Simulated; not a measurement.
Results of a calculation; reference values are marked as such.
Dynamic dipole polarisability and lines of the berkelium ion Bk17+, [Hg]. Level of theory: scalar-relativistic Kohn-Sham, PBE, spin-polarised, spherical densities, finite nucleus; Fermi nuclear charge, rms radius of each element as measured or else 0.836 A^(1/3) + 0.57 fm (a radial shooting solver on a logarithmic mesh with Libxc functionals). Time-dependent linear response with the Hartree and adiabatic LDA kernel, continuum included through the Sternheimer equations, no spin-orbit coupling, so fine structure and intercombination lines are absent. Lines are the poles of the dipole polarisability below minus the highest occupied eigenvalue, found on a grid refined at the orbital gaps; the lowest seven at most are given, and weak or close lines can be missed. The first line takes the name of the lowest orbital gap if no other gap lies below it; otherwise a line is named after a gap within 0.6 % of it, if that gap stands alone.

| photon energy (eV) | alpha (bohr^3) |
|---|---|
| 0 | 0.9183 |
| 27.517 | 1.114 |
| 60.537 | -1.344 |
| 93.558 | 0.3402 |
| 126.58 | 0.8551 |

Lines (eV, oscillator strength): 53.448 (23.20 nm, 6s-6p), f = 1.97; 137.64 (9.008 nm, unassigned), f = 0.0337; 156.58 (7.919 nm, 5d-6p), f = 0.822; 158.98 (7.799 nm, unassigned), f = 3.93; 167.16 (7.417 nm, unassigned), f = 8.75. Higher lines, where found, are left out when the end of the mesh affects them. Those listed give 96 % of the static polarisability (sum of f/w^2). Orbital energy gaps for comparison: 6s-6p 49.289 eV; 5d-5f 135.44 eV; 5d-6p 155.99 eV; 6s-7p 161.07 eV; 6s-8p 217.85 eV.

The run behind this took 26 s of wall time on one thread (processor not recorded).
